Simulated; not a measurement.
An input meant for `Cn1cccc1-c1cccn1C` (charge 0, triplet).

```yaml
crystal:
  periodic: [false, false, false]
  atoms:
    - {symbol: C, position_ang: [-2.020321, 0.872927, -1.383331]}
    - {symbol: N, position_ang: [-1.777361, -0.175626, -0.416799]}
    - {symbol: C, position_ang: [-2.679955, -1.161693, -0.103776]}
    - {symbol: C, position_ang: [-2.110022, -2.000401, 0.838620]}
    - {symbol: C, position_ang: [-0.813627, -1.497461, 1.112344]}
    - {symbol: C, position_ang: [-0.620335, -0.358812, 0.326498]}
    - {symbol: C, position_ang: [0.512482, 0.547003, 0.240928]}
    - {symbol: C, position_ang: [0.558406, 1.943140, 0.231253]}
    - {symbol: C, position_ang: [1.919221, 2.333529, 0.165741]}
    - {symbol: C, position_ang: [2.673355, 1.172987, 0.137957]}
    - {symbol: N, position_ang: [1.822899, 0.095864, 0.176401]}
    - {symbol: C, position_ang: [2.255874, -1.284019, 0.143810]}
    - {symbol: H, position_ang: [-2.692958, 0.493335, -2.165360]}
    - {symbol: H, position_ang: [-2.483905, 1.760221, -0.920132]}
    - {symbol: H, position_ang: [-1.071013, 1.180206, -1.842632]}
    - {symbol: H, position_ang: [-3.657092, -1.187476, -0.584466]}
    - {symbol: H, position_ang: [-2.582191, -2.874969, 1.283607]}
    - {symbol: H, position_ang: [-0.098155, -1.890160, 1.833331]}
    - {symbol: H, position_ang: [-0.307719, 2.599224, 0.304139]}
    - {symbol: H, position_ang: [2.310332, 3.349662, 0.147577]}
    - {symbol: H, position_ang: [3.751130, 1.022959, 0.088772]}
    - {symbol: H, position_ang: [3.183823, -1.357061, -0.440791]}
    - {symbol: H, position_ang: [1.482077, -1.903409, -0.329571]}
    - {symbol: H, position_ang: [2.445046, -1.679970, 1.155879]}
basis:
  gaussian: {orbitals: aug-cc-pVDZ, fitting: {mean_field: cc-pVTZ-jkfit}}
magnetization: {spin_polarized: true, initial_magnetization: 2}
hamiltonian: {xc: {name: HF}}
correlation: {active_space: {window: {electrons: 6, orbitals: 2}}}
```

```sh
$ dft run in.yaml --threads 6 --pin off --events-out ev --progress --plain --max-ram 7833MiB
```

It prints (some lines left out):

```
Error: invalid value for `correlation.active_space`: it starts from restricted Hartree–Fock orbitals; set hamiltonian.xc: hf without magnetization.spin_polarized
```

Time and hardware: the run behind this (24 atoms in its input) lasted 0.05 s of wall time on 6 threads of Intel Xeon at 2.7 GHz. The host was shared, and the program was a development build.
